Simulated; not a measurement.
H2F4Ga2, singlet, at the geometry of the source list. Base run: HF/6-31G* in the program.

The input:
Input:
```yaml
crystal:
  periodic: [false, false, false]
  atoms:
    - {symbol: Ga, position_ang: [1.26510000, 0.00000000, 0.00000000]}
    - {symbol: Ga, position_ang: [-1.26510000, 0.00000000, -0.00000000]}
    - {symbol: H, position_ang: [-0.00000000, 1.33270000, -0.00000000]}
    - {symbol: F, position_ang: [2.08290000, -0.00000000, 1.52740000]}
    - {symbol: F, position_ang: [2.08290000, -0.00000000, -1.52740000]}
    - {symbol: H, position_ang: [-0.00000000, -1.33270000, -0.00000000]}
    - {symbol: F, position_ang: [-2.08290000, -0.00000000, 1.52740000]}
    - {symbol: F, position_ang: [-2.08290000, -0.00000000, -1.52740000]}
basis:
  gaussian:
    orbitals: 6-31G*
hamiltonian:
  xc: hf
```

The base run was repeated with changes; each row names its change, and settings that it needs were set with it.

```
change                                                            ΔE vs base (kcal/mol)
----------------------------------------------------------------  ---------------------
base                                                                              0.000
nuclear_model = gaussian                                                              ?
point_charge = charge:1.0 position_ang:-4.4701, 1.5653, 2.9559                    -6.30
lower_state_search = full                                                         0.000
fitting.mean_field = cc-pVTZ-JKFIT                                                0.289
forces = on                                                                       0.000
accuracy = high                                                                  -0.022
lower_state_search = off                                                          0.000
fitting.mean_field = def2-universal-JKFIT                                         0.290
point_charge = charge:-1.0 position_ang:2.6949, -0.4874, -4.8651                   3.68
lower_state_search = light                                                        0.000
```

Q: What belongs in the gaps?

A: 
- nuclear_model = gaussian, ΔE vs base (kcal/mol): 8.98
